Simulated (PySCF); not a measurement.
A GIAO shielding run with PySCF (density fitting, non-relativistic, gas phase) on SMILES [C@@H]1(C)[GeH2][CH2][C@H]1F, C$_{4}$H$_{9}$FGe:

```
$ OMP_NUM_THREADS=1 python probes_run.py task.json out

{"job": {"kind": "nmr", "xc": "PBE0", "basis": "pcSseg-1"}, "charge": 0, "multiplicity": 1}
C     -1.619355     0.449531    -0.651801
C     -0.550443     0.519281     0.425166
Ge     1.272358     0.929859    -0.275146
C      1.196425    -1.044542    -0.103010
C      0.005994    -0.855818     0.846228
F      0.498788    -0.743995     2.134471
H     -1.935454     1.455844    -0.964325
H     -1.268617    -0.073147    -1.557308
H     -2.515161    -0.085955    -0.293042
H     -0.906919     1.074077     1.305615
H      2.240030     1.666413     0.664392
H      1.352691     1.520890    -1.697605
H      0.888798    -1.494015    -1.059072
H      2.020256    -1.631544     0.323960
H     -0.738706    -1.674929     0.853624
```

Hardware: 1 thread of an Arm Neoverse N1, shared host. The job also computes population analyses, field gradients, ring-centre shieldings.

Task: How large is the calculation?

Result: 74 electrons, 171 basis functions and 959 auxiliary functions.

Task: How long does it take, and how much memory does it need?

Result: 40 s of wall time, with 11 SCF cycles and 4 response iterations; peak memory 0.97 GiB. Times on a shared host scatter by some tens of per cent.

Task: And these other runs on the same molecule and hardware: GIAO shielding at PBE/pcSseg-2; spin–spin coupling at B3LYP/pcJ-1 (pcSseg-1 on Ge)?

Result: PBE/pcSseg-2: 369 functions, 2.8 min; B3LYP/pcJ-1 (pcSseg-1 on Ge): 266 functions, 2.2 min.
